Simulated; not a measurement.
Values are calculated unless marked as measured or tabulated.
Bh III, 105 electrons, occupied as [Rn] 5f14 6d4 7s1. Level of theory: Dirac Kohn-Sham, PBE, spin-unpolarised, spherical densities, finite nucleus; open shells fill j = l - 1/2 first; Fermi nuclear charge, rms radius 5.97 fm (estimated from 0.836 A^(1/3) + 0.57 fm) (a radial shooting solver on a logarithmic mesh with Libxc functionals).

X-ray form factor f0, the Fourier transform of the density (f0(0) = 105):

| sin(theta)/lambda (1/angstrom) | f0 (electrons) |
|---|---|
| 0.05 | 103.905 |
| 0.1 | 100.903 |
| 0.15 | 96.651 |
| 0.2 | 91.817 |
| 0.25 | 86.864 |
| 0.3 | 82.040 |
| 0.4 | 73.184 |
| 0.5 | 65.574 |
| 0.6 | 59.183 |
| 0.8 | 49.372 |
| 1 | 42.345 |
| 1.25 | 35.915 |
| 1.5 | 30.920 |
| 2 | 23.087 |

Time and hardware: the calculation behind this took 0.24 s of wall time on one thread (processor not recorded).
